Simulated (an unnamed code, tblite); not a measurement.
Series SiH2MeX: gap (eV) at several levels, gas phase, relaxed structures; the unnamed code, xTB through tblite. Core potentials for I in the def2 sets, no spin–orbit coupling. The structures are stationary points that may keep the symmetry of their start.

```csv
species,state,geometry,GFN1-xTB,GFN2-xTB,PBE-D4/def2-SVP,PBE-D4/def2-TZVP,r2SCAN-D4/def2-TZVP,PBE0-D4/def2-TZVP
SiH2MeBr (CH5BrSi),singlet,r2SCAN-D4/def2-TZVP,6.50,5.78,6.31,6.21,6.94,8.38
SiH2MeF (CH5FSi),singlet,PBE-D4/def2-TZVP,7.35,6.55,7.79,7.38,8.21,9.69
SiH2MeI (CH5ISi),singlet,r2SCAN-D4/def2-TZVP,6.24,5.54,5.17,5.13,5.77,7.11
SiH2Me(NCO) (C2H5NOSi),singlet,PBE-D4/def2-SVP,5.55,5.31,6.70,6.56,7.26,8.80
SiH2Me(SiH3) (CH8Si2),singlet,r2SCAN-D4/def2-SVP,4.35,4.45,6.55,6.22,6.81,8.15
SiH2Me(vinyl) (C3H8Si),singlet,r2SCAN-D4/def2-SVP,4.47,4.46,5.35,5.25,5.68,7.37
SiH2Me(NMeEt) (C4H13NSi),singlet,r2SCAN-D4/def2-SVP,6.02,5.19,5.47,5.11,5.85,7.20
SiH2Me(nBu) (C5H14Si),singlet,PBE-D4/def2-SVP,6.72,6.13,7.49,7.02,7.80,9.06
SiH2Me(NHtBu) (C5H15NSi),singlet,r2SCAN-D4/def2-SVP,6.37,5.72,5.45,5.17,5.95,7.32
SiH2Me(NEt2) (C5H15NSi),singlet,PBE-D4/def2-SVP,5.78,4.96,5.16,4.88,5.58,6.96
```

Problem. Estimate the rows for SiH2MeCl (CH5ClSi) (singlet, r2SCAN-D4/def2-TZVP geometry); SiH2Me(OMe) (C2H8OSi) (singlet, r2SCAN-D4/def2-SVP geometry); SiH2Me(NHMe) (C2H9NSi) (singlet, PBE0-D4/def2-SVP geometry); SiH2MeEt (C3H10Si) (singlet, PBE-D4/def2-SVP geometry).

Solution. 
| species | state | geometry | GFN1-xTB | GFN2-xTB | PBE-D4/def2-SVP | PBE-D4/def2-TZVP | r2SCAN-D4/def2-TZVP | PBE0-D4/def2-TZVP |
| --- | --- | --- | --- | --- | --- | --- | --- | --- |
| SiH2MeCl (CH5ClSi) | singlet | r2SCAN-D4/def2-TZVP | 7.09 | 6.02 | 7.12 | 6.95 | 7.74 | 9.21 |
| SiH2Me(OMe) (C2H8OSi) | singlet | r2SCAN-D4/def2-SVP | 7.20 | 6.49 | 6.59 | 6.27 | 7.07 | 8.64 |
| SiH2Me(NHMe) (C2H9NSi) | singlet | PBE0-D4/def2-SVP | 6.28 | 5.65 | 5.62 | 5.27 | 6.06 | 7.46 |
| SiH2MeEt (C3H10Si) | singlet | PBE-D4/def2-SVP | 6.73 | 6.13 | 7.55 | 7.04 | 7.84 | 9.09 |

Over the 14 species that have every level, the mean is 6.19 at GFN1-xTB, 5.60 at GFN2-xTB, 6.31 at PBE-D4/def2-SVP, 6.03 at PBE-D4/def2-TZVP, 6.76 at r2SCAN-D4/def2-TZVP, 8.18 at PBE0-D4/def2-TZVP. Orbital gaps grow with the share of exact exchange and aren't one observable across functionals.

Run times (wall time, on various AMD EPYC, Arm Neoverse and Intel Xeon processors): PBE-D4/def2-TZVP single point in the unnamed code (36 runs, 8 to 22 atoms), 0.85 to 35 s each on 2 to 4 threads, plus one NVIDIA H100 GPU for 3 of the runs; r2SCAN-D4/def2-TZVP relaxation in the unnamed code (3 runs, 8 atoms), 6.5 to 9 s each on 4 threads; PBE-D4/def2-SVP relaxation in the unnamed code (4 runs, 10 to 22 atoms), 3.1 to 83 s each on 4 threads. Each time covers all that its run computed. The hosts and some GPUs were shared, and the unnamed code was a development build.
